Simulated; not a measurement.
Neutral cerium, 58 electrons, occupied as [Xe] 4f1 5d1 6s2 (the NIST ground configuration).

All-electron calculation, Dirac Kohn-Sham, LDA (Slater exchange, Perdew-Wang correlation), spin-unpolarised, spherical densities, finite nucleus; open shells fill j = l - 1/2 first; Fermi nuclear charge, rms radius 4.8771 fm. Program: a radial shooting solver on a logarithmic mesh with Libxc functionals.

Energy parts (eV):
part                      energy
total                 -241043.86
kinetic                258517.50
electron-nucleus      -587278.31
Hartree                 93251.77
exchange-correlation    -5534.82

Orbitals (lengths in bohr, moments of r in powers of bohr; <r^-3> diverges for s and p1/2; r(max) is where P^2 peaks; r(90%) holds 90 % of the orbital's charge):
| orbital | occ. | eigenvalue (eV) | <r^2> | <r^-3> | r(90%) | r(max) |
|---|---|---|---|---|---|---|
| 1s1/2 | 2 | -40189.82 | 0.0008221 | - | 0.0443 | 0.01575 |
| 2s1/2 | 2 | -6433.458 | 0.01302 | - | 0.163 | 0.08930 |
| 2p1/2 | 2 | -6077.231 | 0.009541 | - | 0.145 | 0.06799 |
| 2p3/2 | 4 | -5631.212 | 0.01080 | 7081 | 0.153 | 0.07325 |
| 3s1/2 | 2 | -1384.777 | 0.08887 | - | 0.410 | 0.2551 |
| 3p1/2 | 2 | -1233.510 | 0.08369 | - | 0.403 | 0.2417 |
| 3p3/2 | 4 | -1145.909 | 0.09125 | 1428 | 0.420 | 0.2532 |
| 3d3/2 | 4 | -880.2716 | 0.07466 | 234.3 | 0.394 | 0.2032 |
| 3d5/2 | 6 | -861.4383 | 0.07681 | 213.1 | 0.399 | 0.2064 |
| 4s1/2 | 2 | -279.7283 | 0.4592 | - | 0.917 | 0.5934 |
| 4p1/2 | 2 | -223.5421 | 0.4902 | - | 0.956 | 0.6025 |
| 4p3/2 | 4 | -204.5915 | 0.5321 | 309.6 | 0.995 | 0.6272 |
| 4d3/2 | 4 | -112.1567 | 0.6342 | 42.12 | 1.11 | 0.6479 |
| 4d5/2 | 6 | -108.8389 | 0.6510 | 37.93 | 1.13 | 0.6560 |
| 4f5/2 | 1 | -5.7061 | 1.601 | 4.323 | 1.90 | 0.7066 |
| 4f7/2 | 0 | -5.3726 | 1.643 | 4.202 | 1.92 | 0.7115 |
| 5s1/2 | 2 | -40.6014 | 2.584 | - | 2.18 | 1.369 |
| 5p1/2 | 2 | -25.1825 | 3.291 | - | 2.49 | 1.496 |
| 5p3/2 | 4 | -22.3846 | 3.630 | 45.26 | 2.62 | 1.565 |
| 5d3/2 | 1 | -3.2672 | 10.25 | 2.645 | 4.66 | 2.161 |
| 5d5/2 | 0 | -3.0648 | 10.77 | 2.318 | 4.78 | 2.203 |
| 6s1/2 | 2 | -3.8643 | 21.02 | - | 6.33 | 3.695 |

The highest occupied level is 5d3/2 at -3.267 eV. The configuration is held as typed, so some empty levels lie below it. The density falls to 0.001 e/bohr^3 at r = 5.42 bohr. Summed over all electrons, <r^2> = 92.20 bohr^2, which gives a Langevin (diamagnetic) susceptibility term of -73 x 10^-6 cm^3/mol. For comparison, the ionisation energy in NIST's Atomic Spectra Database is 5.539 eV (measured). In exact Kohn-Sham theory the highest level is minus the ionisation energy, but local and semilocal functionals leave it too shallow, through self-interaction and a potential that decays too fast; potentials with the right tail come closer. The electron density at the nucleus is 3.814e+05 e/bohr^3.

Beside tabulated values, note that spin-unpolarised runs miss the spin-polarisation part of the exchange energy of open shells.

The calculation behind this took 0.27 s of wall time on one thread (processor not recorded).
